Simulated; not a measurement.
Results of a calculation; reference values are marked as such.
All-electron atom: Lr LXV in [Kr] 4d3. Code: a radial shooting solver on a logarithmic mesh with Libxc functionals. Model: non-relativistic Kohn-Sham, TPSS, spin-polarised, spherical densities, point nucleus; open shells are filled with parallel spins first (spin-orbit coupling, left out, can overturn this in heavy ions); meta-GGA in the generalised Kohn-Sham scheme; relativity is left out, which matters for an element this heavy.

Normalised radial functions P(r) = r R(r), r in bohr:

r          3d up    4p up    4d up
0.001816  0.0004   0.0193   0.0003
0.002309  0.0008   0.0304   0.0005
0.002911  0.0016   0.0469   0.0011
0.003701  0.0032   0.0727   0.0021
0.004705  0.0063   0.1115   0.0042
0.005981  0.0123   0.1684   0.0083
0.007543  0.0234   0.2463   0.0157
0.009589  0.0450   0.3565   0.0301
0.01219   0.0847   0.4994   0.0566
0.0155    0.1558   0.6703   0.1039
0.0197    0.2786   0.8484   0.1851
0.02484   0.4723   0.9849   0.3118
0.03158   0.7801   1.0160   0.5092
0.04015   1.2182   0.8407   0.7797
0.05104   1.7745   0.3846   1.0963
0.06437   2.3527  -0.2995   1.3640
0.08183   2.8384  -1.0505   1.4426
0.104     3.0042  -1.4380   1.1199
0.1322    2.7024  -1.0436   0.2848
0.1681    1.9867   0.1668  -0.8974
0.212     1.1635   1.5419  -1.9007
0.2695    0.4922   2.2704  -2.2372
0.3426    0.1408   1.8970  -1.7301
0.4356    0.0244   0.9767  -0.8771
0.5493    0.0025   0.3121  -0.2870
0.6983    0.0001   0.0519  -0.0505
0.8877    0.0000   0.0040  -0.0043

3d up: eigenvalue -8655.2 eV, 0 radial nodes, <r> = 0.121 bohr, 90 % of the charge inside 0.184 bohr. 4p up: eigenvalue -4568.9 eV, 2 radial nodes at r = 0.0586, 0.164 bohr, <r> = 0.280 bohr, 90 % of the charge inside 0.397 bohr. 4d up: eigenvalue -4314.0 eV, 1 radial node at r = 0.141 bohr, <r> = 0.266 bohr, 90 % of the charge inside 0.385 bohr.

Timing: the calculation behind this needed 0.14 s of wall time on one thread (processor not recorded).
